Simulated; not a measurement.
Minus the highest occupied eigenvalue as an estimate of the ionisation energy, Lu to Lu19+. The LB94 potential has the -1/r tail that LDA and GGA lack but no energy functional. Method: scalar-relativistic Kohn-Sham, LB94 model potential, spin-polarised, spherical densities, finite nucleus; open shells are filled with parallel spins first (spin-orbit coupling, left out, can overturn this in heavy ions); Fermi nuclear charge, rms radius 5.37 fm; computed with a radial shooting solver on a logarithmic mesh with Libxc functionals.

[
 {"species": "Lu", "configuration": "[Xe] 4f14 5d1 6s2", "HOMO": "5d up", "-e(HOMO) (eV)": "5.834", "<r> (bohr)": "2.50", "IE, NIST (eV)": "5.426", "kind": "exp."},
 {"species": "Lu+", "configuration": "[Xe] 4f14 6s2", "HOMO": "6s", "-e(HOMO) (eV)": "15.169", "<r> (bohr)": "3.11", "IE, NIST (eV)": "14.13", "kind": "semi-emp."},
 {"species": "Lu2+", "configuration": "[Xe] 4f14 6s1", "HOMO": "6s up", "-e(HOMO) (eV)": "22.715", "<r> (bohr)": "2.92", "IE, NIST (eV)": "20.959", "kind": "exp."},
 {"species": "Lu3+", "configuration": "[Xe] 4f14", "HOMO": "4f", "-e(HOMO) (eV)": "46.113", "<r> (bohr)": "0.707", "IE, NIST (eV)": "45.25", "kind": "semi-emp."},
 {"species": "Lu4+", "configuration": "[Xe] 4f13", "HOMO": "4f down", "-e(HOMO) (eV)": "67.901", "<r> (bohr)": "0.676", "IE, NIST (eV)": "66.8", "kind": "semi-emp."},
 {"species": "Lu5+", "configuration": "[Xe] 4f12", "HOMO": "4f down", "-e(HOMO) (eV)": "91.839", "<r> (bohr)": "0.650", "IE, NIST (eV)": "98", "kind": "theory"},
 {"species": "Lu6+", "configuration": "[Kr] 4d10 4f13 5s2 5p4", "HOMO": "4f down", "-e(HOMO) (eV)": "105.29", "<r> (bohr)": "0.661", "IE, NIST (eV)": "117", "kind": "theory"},
 {"species": "Lu7+", "configuration": "[Kr] 4d10 4f13 5s2 5p3", "HOMO": "4f down", "-e(HOMO) (eV)": "125.33", "<r> (bohr)": "0.655", "IE, NIST (eV)": "136", "kind": "theory"},
 {"species": "Lu8+", "configuration": "[Kr] 4d10 4f13 5s2 5p2", "HOMO": "4f down", "-e(HOMO) (eV)": "145.82", "<r> (bohr)": "0.649", "IE, NIST (eV)": "159", "kind": "theory"},
 {"species": "Lu9+", "configuration": "[Kr] 4d10 4f12 5s2 5p2", "HOMO": "4f down", "-e(HOMO) (eV)": "173.77", "<r> (bohr)": "0.628", "IE, NIST (eV)": "185", "kind": "theory"},
 {"species": "Lu10+", "configuration": "[Kr] 4d10 4f12 5s2 5p1", "HOMO": "5p up", "-e(HOMO) (eV)": "195.61", "<r> (bohr)": "1.16", "IE, NIST (eV)": "205", "kind": "theory"},
 {"species": "Lu11+", "configuration": "[Kr] 4d10 4f12 5s2", "HOMO": "4f down", "-e(HOMO) (eV)": "218.77", "<r> (bohr)": "0.617", "IE, NIST (eV)": "238", "kind": "theory"},
 {"species": "Lu12+", "configuration": "[Kr] 4d10 4f11 5s2", "HOMO": "4f down", "-e(HOMO) (eV)": "250.04", "<r> (bohr)": "0.600", "IE, NIST (eV)": "276", "kind": "theory"},
 {"species": "Lu13+", "configuration": "[Kr] 4d10 4f10 5s2", "HOMO": "4f down", "-e(HOMO) (eV)": "282.77", "<r> (bohr)": "0.584", "IE, NIST (eV)": "305", "kind": "theory"},
 {"species": "Lu14+", "configuration": "[Kr] 4d10 4f10 5s1", "HOMO": "4f down", "-e(HOMO) (eV)": "309.65", "<r> (bohr)": "0.580", "IE, NIST (eV)": "328", "kind": "theory"},
 {"species": "Lu15+", "configuration": "[Kr] 4d10 4f10", "HOMO": "4f down", "-e(HOMO) (eV)": "336.76", "<r> (bohr)": "0.575", "IE, NIST (eV)": "361", "kind": "theory"},
 {"species": "Lu16+", "configuration": "[Kr] 4d10 4f9", "HOMO": "4f down", "-e(HOMO) (eV)": "372.45", "<r> (bohr)": "0.562", "IE, NIST (eV)": "399", "kind": "theory"},
 {"species": "Lu17+", "configuration": "[Kr] 4d10 4f8", "HOMO": "4f down", "-e(HOMO) (eV)": "409.44", "<r> (bohr)": "0.550", "IE, NIST (eV)": "438", "kind": "theory"},
 {"species": "Lu18+", "configuration": "[Kr] 4d10 4f7", "HOMO": "4f up", "-e(HOMO) (eV)": "453.94", "<r> (bohr)": "0.536", "IE, NIST (eV)": "476", "kind": "theory"},
 {"species": "Lu19+", "configuration": "[Kr] 4d10 4f6", "HOMO": "4f up", "-e(HOMO) (eV)": "493.83", "<r> (bohr)": "0.525", "IE, NIST (eV)": "520", "kind": "theory"}
]

Reference values: NIST Atomic Spectra Database (exp. = measured, semi-emp. = semi-empirical, theory = theoretical value adopted there). Open shells are spherical and high-spin; term and fine-structure splittings are not resolved. Spin-orbit splitting is averaged out at the scalar-relativistic level.

Time and hardware: 20 timed runs behind this took 0.18 to 3.1 s of wall time each (median 0.2 s), on one thread (processor not recorded).
